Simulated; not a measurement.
Species: Rg. Configuration: [Rn] 5f14 6d10 7s1 (a chosen configuration; the ground configuration is not known). Method: non-relativistic Kohn-Sham, r2SCAN, spin-polarised, spherical densities, point nucleus; open shells are filled with parallel spins first (spin-orbit coupling, left out, can overturn this in heavy ions); meta-GGA in the generalised Kohn-Sham scheme; relativity is left out, which matters for an element this heavy; computed with a radial shooting solver on a logarithmic mesh with Libxc functionals.

Radial electron density D(r) = 4 pi r^2 rho(r):

| r (bohr) | D(r) (e/bohr) | spin D(r) |
|---|---|---|
| 0.000626 | 4.256 | 0.0000689 |
| 0.0007346 | 5.721 | 0.0000925 |
| 0.000862 | 7.659 | 0.000124 |
| 0.001012 | 10.20 | 0.000165 |
| 0.001197 | 13.70 | 0.000221 |
| 0.001404 | 18.02 | 0.000290 |
| 0.001648 | 23.51 | 0.000377 |
| 0.001949 | 30.78 | 0.000491 |
| 0.002288 | 39.33 | 0.000624 |
| 0.002685 | 49.61 | 0.000780 |
| 0.00315 | 61.64 | 0.000958 |
| 0.003727 | 75.97 | 0.00116 |
| 0.004373 | 90.77 | 0.00135 |
| 0.005132 | 105.9 | 0.00151 |
| 0.006071 | 120.9 | 0.00162 |
| 0.007124 | 133.0 | 0.00163 |
| 0.008361 | 141.4 | 0.00151 |
| 0.009811 | 145.2 | 0.00122 |
| 0.01161 | 144.3 | 0.000783 |
| 0.01362 | 140.4 | 0.000310 |
| 0.01598 | 136.8 | -0.0000528 |
| 0.01891 | 138.0 | -0.0000866 |
| 0.02219 | 147.3 | 0.000386 |
| 0.02604 | 165.3 | 0.00132 |
| 0.03056 | 187.8 | 0.00229 |
| 0.03614 | 207.4 | 0.00251 |
| 0.04242 | 214.0 | 0.00112 |
| 0.04978 | 207.0 | -0.00182 |
| 0.05888 | 193.7 | -0.00495 |
| 0.0691 | 189.4 | -0.00525 |
| 0.08109 | 199.7 | -0.00142 |
| 0.09516 | 214.8 | 0.00429 |
| 0.1126 | 214.4 | 0.00647 |
| 0.1321 | 191.4 | 0.00205 |
| 0.155 | 165.4 | -0.00372 |
| 0.1834 | 160.6 | -0.00275 |
| 0.2152 | 171.7 | 0.00360 |
| 0.2525 | 166.0 | 0.00532 |
| 0.2963 | 128.9 | 0.000911 |
| 0.3506 | 83.83 | 0.00144 |
| 0.4114 | 67.64 | 0.00776 |
| 0.4828 | 74.02 | 0.00378 |
| 0.5711 | 75.24 | -0.00944 |
| 0.6702 | 59.80 | -0.00112 |
| 0.7865 | 39.92 | 0.0313 |
| 0.9229 | 27.25 | 0.0417 |
| 1.092 | 21.67 | -0.00852 |
| 1.281 | 18.20 | -0.0743 |
| 1.503 | 13.87 | -0.0755 |
| 1.779 | 9.063 | 0.0298 |
| 2.087 | 5.422 | 0.187 |
| 2.449 | 3.036 | 0.322 |
| 2.874 | 1.647 | 0.380 |
| 3.4 | 0.8575 | 0.354 |
| 3.99 | 0.4552 | 0.274 |
| 4.682 | 0.2313 | 0.176 |
| 5.539 | 0.1022 | 0.0894 |
| 6.5 | 0.03992 | 0.0374 |
| 7.628 | 0.01267 | 0.0123 |
| 8.951 | 0.003133 | 0.00310 |
| 10.59 | 0.0005311 | 0.000529 |

D(r) has 5 maxima, at r = 0.0103, 0.0421, 0.103, 0.228, 0.531 bohr, and minima at 0.0170, 0.0669, 0.173, 0.415 bohr, inside which lie 1.88, 11.35, 31.79, 61.92 electrons.

The calculation behind this took 0.43 s on one thread (processor not recorded).
